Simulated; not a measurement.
All-electron atom: Kr in [Ar] 3d10 4s1 4p6 5s1 (not the ground configuration).

Calculated with a radial shooting solver on a logarithmic mesh with Libxc functionals: Dirac Kohn-Sham, BLYP, spin-unpolarised, spherical densities, finite nucleus; Fermi nuclear charge, rms radius 4.1884 fm.

Energy parts (eV):
total: -75919.799
kinetic: 77966.015
electron-nucleus: -183180.750
Hartree: 31927.159
exchange-correlation: -2632.224

Orbitals (lengths in bohr, moments of r in powers of bohr; r(max) is where P^2 peaks):
| orbital | occ. | eigenvalue (eV) | r(max) | small-component weight |
|---|---|---|---|---|
| 1s1/2 | 2 | -14164.27 | 0.02707 | 1.71e-02 |
| 2s1/2 | 2 | -1871.602 | 0.1543 | 3.39e-03 |
| 2p1/2 | 2 | -1692.409 | 0.1211 | 3.39e-03 |
| 2p3/2 | 4 | -1638.539 | 0.1244 | 3.30e-03 |
| 3s1/2 | 2 | -271.2357 | 0.4670 | 8.30e-04 |
| 3p1/2 | 2 | -207.9805 | 0.4572 | 7.79e-04 |
| 3p3/2 | 4 | -200.0494 | 0.4660 | 7.56e-04 |
| 3d3/2 | 4 | -89.7293 | 0.4091 | 6.37e-04 |
| 3d5/2 | 6 | -88.4233 | 0.4118 | 6.31e-04 |
| 4s1/2 | 1 | -28.9887 | 1.321 | 1.40e-04 |
| 4p1/2 | 2 | -14.9226 | 1.487 | 1.02e-04 |
| 4p3/2 | 4 | -14.1866 | 1.516 | 9.85e-05 |
| 5s1/2 | 1 | -2.1169 | 4.355 | 1.24e-05 |

The highest occupied level is 5s1/2 at -2.117 eV. The density falls to 0.001 e/bohr^3 at r = 4.60 bohr. The electron density at the nucleus is 4.939e+04 e/bohr^3. Summed over all electrons, <r^2> = 65.12 bohr^2, which gives a Langevin (diamagnetic) susceptibility term of -51.6 x 10^-6 cm^3/mol.

Time and hardware: the calculation behind this took 0.15 s of wall time on one thread (processor not recorded).
